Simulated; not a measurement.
`CN[SiH2][AlH2]` + `C=N` → `C=N[SiH2]NC` + `[AlH3]`  (cleavage of the Si–Al bond)

Program: an electronic-structure code. Geometries: PBE0-D4/def2-TZVP. ΔE: electronic, gas phase. CCSD(T)/CBS adds triple-zeta CCSD(T) − MP2 to the extrapolated MP2 energy (def2 sets, frozen cores). This one scheme is used for every species. Functionals use def2-TZVPP. B3LYP here is the variant with VWN-RPA as its local correlation; programs differ in this. One conformer a species, not always the lowest.

`CN[SiH2][AlH2]`:

Cartesian coordinates in Å:
```
C -0.725 0.889 -1.428
N -0.380 1.239 -0.067
Si -0.254 0.023 1.161
Al 1.336 -1.830 0.738
H -1.035 1.775 -1.989
H -1.579 0.205 -1.424
H 0.087 0.401 -1.987
H 0.274 2.004 -0.009
H -1.618 -0.551 1.382
H 0.140 0.734 2.414
H 1.444 -3.069 1.735
H 2.309 -1.821 -0.525
```

`C=N`:

Z-matrix (Å, degrees):
```
C
N 1 1.261
H 1 1.096 2 124.9
H 1 1.092 2 118.8 3 -180.0
H 2 1.021 1 111.0 3 -0.0
```

`C=N[SiH2]NC`:

```xyz
13

C     2.422   -0.023    0.495
N     1.624    0.477   -0.339
Si    0.262   -0.413   -0.989
N    -1.248    0.301   -0.644
C    -1.828    0.338    0.681
H     3.260    0.564    0.889
H     2.346   -1.055    0.880
H     0.267   -1.785   -0.397
H     0.431   -0.429   -2.462
H    -1.570    1.040   -1.249
H    -1.526   -0.555    1.235
H    -1.520    1.211    1.269
H    -2.921    0.329    0.631
```

`[AlH3]`:

Z-matrix (Å, degrees):
```
Al
H 1 1.586
H 1 1.586 2 120.0
H 1 1.586 2 120.0 3 -179.9
```

```csv
level,ΔE (kJ/mol),difference from CCSD(T)/CBS
PBE-D4,-41.1,17.6
r2SCAN-D4,-55.6,3.1
PBE0-D4,-46.6,12.1
B3LYP-D4,-60.8,-2.1
ωB97X-V,-59.2,-0.5
ωB97M-V,-66.3,-7.6
B2PLYP,-63.5,-4.8
PBE,-39.2,19.5
r2SCAN,-55.0,3.7
PBE0,-45.1,13.6
B3LYP,-58.0,0.7
HF/def2-TZVPP,-73.9,-15.2
MP2/def2-TZVPP,-70.1,-11.4
SCS-MP2/def2-TZVPP,-69.4,-10.7
CCSD/def2-TZVPP,-58.9,-0.2
CCSD(T)/def2-TZVPP,-57.8,0.9
HF/def2-QZVPP,-75.1,-16.4
MP2/def2-QZVPP,-71.1,-12.4
SCS-MP2/def2-QZVPP,-70.2,-11.5
HF/CBS(def2),-75.3,-16.6
MP2/CBS(def2),-71.0,-12.3
CCSD/CBS(def2),-59.7,-1.0
CCSD(T)/CBS,-58.7,0
```

Largest T1 diagnostic among the species: 0.012.

From PBE to PBE0 (25 % exact exchange), in def2-TZVPP and without D4, ΔE moves by −5.9 kJ/mol. In def2-TZVPP, CCSD(T) changes the Hartree–Fock value by +16.0 kJ/mol (the triples alone add +1.0 kJ/mol) and MP2 changes it by +3.7 kJ/mol.

CCSD(T)/CBS has its own doubt, a few kJ/mol and more with outer-core shells, so smaller differences from it don't rank the levels.

Wall times of runs on species here (4 to 13 atoms): PBE0-D4/def2-TZVPP single point (4 runs), 0.35 to 2.8 s each on 2 to 4 threads; B97M-V/def2-TZVPP single point (2 runs), 1 to 3.2 s each on 2 threads; r2SCAN-D4/def2-TZVPP single point (4 runs), 0.85 to 4.8 s each on 2 to 4 threads; PBE0-D4/def2-TZVP vibrational analysis (2 runs), 6 to 11 s each on 2 threads; MP2/def2-QZVPP single point (2 runs), 21 to 23 s each on 4 threads; CCSD(T)/def2-TZVPP single point (4 runs), 0.85 s to 3.1 min each on 2 to 4 threads. They ran on Arm Neoverse V1 or Arm Neoverse V2 (where recorded). Some hosts were shared, and the program was a development build.
